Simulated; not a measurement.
Species: C₂H₆S₂, SMILES `CSCS` (C–S–C–S torsion -64°, S–C–S–H torsion -58°) (charge 0, multiplicity 1).

Task: Give a relaxed geometry from B3LYP-D3(BJ)/def2-TZVP.

Result: Several could match; the one computed here: the end point of this relaxation, one of several conformers (outside a Z-matrix the atoms follow the SMILES, hydrogens last).
Bonded distances (Å): C1–S2 1.810, C1–H5 1.089, C1–H6 1.089, C1–H7 1.090, S2–C3 1.809, C3–S4 1.828, C3–H8 1.090, C3–H9 1.088, S4–H10 1.343. Bond angles (°): S2–C1–H5 106.9, S2–C1–H6 110.2, S2–C1–H7 111.0, H5–C1–H6 109.4, H5–C1–H7 109.2, H6–C1–H7 110.1, C1–S2–C3 100.2, S2–C3–S4 116.9, S2–C3–H8 110.4, S2–C3–H9 106.0, S4–C3–H8 105.0, S4–C3–H9 110.1, H8–C3–H9 108.2, C3–S4–H10 96.3.
